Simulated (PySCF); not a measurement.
Input for PySCF:
```python
from pyscf import gto, scf, dft

mol = gto.M(
    atom='''
C     0.001065    0.163900    0.016239
H    -0.884818   -0.486960   -0.038745
H     0.878429   -0.496439   -0.058687
''',
    basis='cc-pvdz',
    charge=0,
    spin=0,
    verbose=4,
    symmetry=True,
)

mf = dft.RKS(mol)
mf.xc = 'm062x'
mf.kernel()
mf.analyze()
```

Question: What does this run give for the nuclear repulsion energy, HOMO energy, number of basis functions, HOMO-LUMO gap?

Answer: 
The nuclear repulsion energy is 6.0695 Eh, the HOMO energy is -8.14 eV and the number of basis functions is 24. The HOMO-LUMO gap comes out as 6.32 eV. These orbital energies are for the closed-shell singlet set by `spin=0`, an excited state of methylene, whose ground state is a triplet.
